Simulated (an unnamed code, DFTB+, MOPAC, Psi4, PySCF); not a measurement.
Molecule: C₃H₈S (charge 0, singlet). SMILES: CCCS
Structure (B3LYP-D3(BJ)/def2-TZVP (unnamed code) minimum search):
```
C
H 1 1.0922
H 1 1.0938 2 106.37
C 1 1.5232 2 109.02 3 117.51
H 4 1.0908 1 111.06 2 -179.23
H 4 1.0920 5 107.05 1 120.69
C 1 1.5275 2 110.32 3 -118.99
H 7 1.0912 1 111.08 2 58.58
H 7 1.0925 8 107.75 1 -122.13
H 7 1.0925 8 107.75 9 -115.92
S 4 1.8277 5 109.07 6 112.19
H 11 1.3437 4 96.79 5 62.42
```
Charge 0, spin multiplicity 1.

Property: size of the dipole moment, in D. Terms: SCC-DFTB with the Slater-Koster set that CP2K ships; LANL2DZ with its own core potentials from Na on; 6-311+G** with 5d, 6d on Na to Ar in the unnamed code; six Cartesian d functions in 6-31G* and its kin unless marked 5d; no spin-orbit coupling; non-relativistic; dispersion terms only where a functional's name holds one. Ab initio and DFT and DFTB rows: single points at B3LYP-D3(BJ) geometries (unnamed code). Semi-empirical rows: dipoles at the shared geometry.

| level | program | size of the dipole moment (D) |
|---|---|---|
| PM3 | MOPAC | 2.07 |
| MNDO | MOPAC | 1.61 |
| SCC-DFTB | DFTB+ | 1.38 |
| SVWN5/6-31G* | unnamed code | 1.98 |
| PBE/3-21G | unnamed code | 2.15 |
| PBE/LANL2DZ | unnamed code | 2.07 |
| PBE/def2-SVP | unnamed code | 1.62 |
| B3LYP/3-21G | unnamed code | 2.12 |
| B3LYP/6-31G* | unnamed code | 1.88 |
| B3LYP/6-31+G* | unnamed code | 1.88 |
| B3LYP/def2-SVP | unnamed code | 1.58 |
| B3LYP/cc-pVDZ | unnamed code | 1.64 |
| wB97X-D/6-311+G** | Psi4 | 1.87 |
| B3PW91/6-31G* (5d) | PySCF | 1.93 |

No value to compare with is used here. The 14 habitual levels span 1.38 (SCC-DFTB) to 2.15 D (PBE/3-21G).

The levels are drawn from those run, B3LYP/6-31G* more often than the rest, none by its result; left out are runs that failed, that the program found above a lower state of the same kind, or whose <S^2> lies over 0.5 above the pure value.
